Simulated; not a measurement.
The gradient vanishes at this geometry of [TeH3]+ (point group D3h).

```xyz
4

Te     0.0000     0.0000     0.0000
H     -0.8078     0.0000     1.3993
H     -0.8078     0.0000    -1.3993
H      1.6158     0.0000     0.0000
```
Charge +1, spin multiplicity 1.

### Question
Is this stationary point a minimum or a saddle point for Hartree-Fock/def2-TZVP with def2 ECPs, restricted as run? Give the evidence from the Hessian.

### Answer
First-order saddle, 1233i cm⁻¹. Harmonic wavenumbers (cm⁻¹): 1233i, 830, 830, 2327, 2384, 2384. The lowest imaginary mode moves mainly H2, H3, H4. Stepping along it and relaxing lowers the energy by 195.6 kJ/mol: the bonds are kept, in a shape that is pyramidal, angles summing to 281° (that point against this one: sorted bond angles differing by up to 26°), and the point group is then C3v (minimum).
